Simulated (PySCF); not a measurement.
Field gradients at the hydrogen positions

Compound: C6H5F.
Structure used (GFN2-xTB), in Å, numbered top down from 1:
```
atom  x, y, z in Å
C1     3.2541   -0.3701    0.2672
C2     1.9957   -0.0083    0.2409
C3     0.7964    0.3595    0.2190
C4    -0.4790    0.7061    0.1907
C5    -1.5575   -0.2394    0.0467
C6    -2.8567    0.0508    0.0109
F7    -1.1767   -1.5340   -0.0597
H8     4.0463    0.3533    0.3743
H9     3.5384   -1.4062    0.1805
H10   -0.7679    1.7449    0.2759
H11   -3.5946   -0.7224   -0.1000
H12   -3.1971    1.0650    0.0922
```

Level: PBE0/pcSseg-1 (PySCF, non-relativistic); Q(2H) = 0.00286 b; rigid geometry, the same for H and D, with no vibrational averaging.

Problem. Rank these positions by the coupling χzz of a deuteron there, largest first.
A. H10 (hydrogen on carbon)
B. H8 (hydrogen on carbon)
C. H12 (vinylic hydrogen)

Solution. C (232 kHz), B (225 kHz), A (218 kHz).

Problem. Tabulate Vzz, the asymmetry η and χzz = 234.96 MHz × Q × Vzz for every hydrogen position.

Solution. 
```
atom  bonded to  bond length (Å)  Vzz (au)     η  χzz (kHz)
  H8         C1            1.078    0.3343  0.05        225
  H9         C1            1.078    0.3346  0.05        225
 H10         C4            1.082    0.3238  0.08        218
 H11         C6            1.074    0.3416  0.06        230
 H12         C6            1.073    0.3449  0.08        232
```

Problem. A static deuteron (I = 1) shows a doublet split by (3/2)χ, (3/4)χ(1 + η) and (3/4)χ(1 − η) with the field along z, y and x of the gradient. What are these for H12?

Solution. With |χ| = 231.8 kHz and η = 0.075: 348, 187 and 161 kHz, to first order and without motion.

The structure is a single GFN2-xTB conformer in the gas phase; no vibrational or solvent corrections. GFN2-xTB bond lengths can be off by several hundredths of an ångström, more for odd bonds, and the gradients follow them. The small basis limits the accuracy of the gradients.

The PBE0/pcSseg-1 NMR shielding run behind this (12 atoms in its input) needed 28 s of wall time on one thread of Arm Neoverse N1, with a peak memory of 0.69 GiB. The host was shared, so the time is rough.
